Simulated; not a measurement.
The gradient vanishes at this geometry of [cyclohexasilane]+ (point group Cs).

```xyz
18

Si    -1.5949    -1.5564     0.4354
Si    -2.0410     0.7106    -0.0981
Si    -0.3832     1.3291    -1.8318
Si     1.4658     1.5782    -0.2021
Si     2.1578    -0.6281     0.3241
Si     0.4631    -1.6804     1.5981
H     -1.5720    -2.2930    -0.8589
H     -2.7541    -1.9770     1.2765
H     -3.2213     1.0334    -0.9629
H     -1.9200     1.6920     1.0118
H     -0.1324     0.2030    -2.7699
H     -0.7153     2.5849    -2.5545
H      2.3094     2.4016    -1.1269
H      0.9637     2.4053     0.9263
H      3.4243    -0.4486     1.0932
H      2.4084    -1.3083    -0.9770
H      0.3182    -0.9407     2.8841
H      0.8227    -3.1063     1.8321
```
Charge +1, spin multiplicity 2.

Task: Is this stationary point a minimum or a saddle point for B3LYP (VWN5)/def2-SVP, unrestricted? Give the evidence from the Hessian.

Result: Minimum. Vibrational wavenumbers (cm⁻¹): 42, 44, 80, 109, 109, 158 (the lowest ones). At this point <S²> = 0.75.
